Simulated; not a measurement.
Species: Ce4+. Configuration: [Kr] 4d9 5s2 5p6 4f1 (not the ground configuration).

Calculated with a radial shooting solver on a logarithmic mesh with Libxc functionals: scalar-relativistic Kohn-Sham, LDA (Slater exchange, VWN5 correlation), spin-polarised, spherical densities, finite nucleus; open shells are filled with parallel spins first (spin-orbit coupling, left out, can overturn this in heavy ions); Fermi nuclear charge, rms radius 4.8771 fm.

Energy parts (hartree):
part                       energy
total                  -8846.8343
kinetic                 9374.1970
electron-nucleus      -21343.3701
Hartree                 3323.2319
exchange-correlation    -200.8932

Orbitals (lengths in bohr, moments of r in powers of bohr; r(max) is where P^2 peaks):
orbital  occ.  eigenvalue (hartree)   r(max)
1s up       1             -1480.120  0.01576
1s down     1             -1480.119  0.01576
2s up       1             -238.6365  0.08915
2s down     1             -238.6190  0.08915
2p up       3             -214.0455  0.07169
2p down     3             -214.0313  0.07169
3s up       1             -52.80980   0.2549
3s down     1             -52.78640   0.2549
3p up       3             -44.98713   0.2494
3p down     3             -44.96306   0.2494
3d up       5             -33.84801   0.2050
3d down     5             -33.82274   0.2050
4s up       1             -12.07059   0.5918
4s down     1             -11.99496   0.5916
4p up       3              -9.49879   0.6172
4p down     3              -9.42399   0.6170
4d up       5              -5.78920   0.6479
4d down     4              -5.71706   0.6479
4f up       1              -1.83487   0.6787
4f down     0              -1.77577   0.6805
5s up       1              -2.94170    1.333
5s down     1              -2.91469    1.338
5p up       3              -2.23953    1.479
5p down     3              -2.21934    1.486

The highest occupied level is 4f up at -49.929 eV. Spin moment in Bohr magnetons: 2. The spin density at the nucleus is -0.126 e/bohr^3 (1s -0.223, 2s -1.256, 3s -1.753, 4s 0.083, 5s 3.022).

The calculation behind this needed 0.28 s on one thread (processor not recorded).
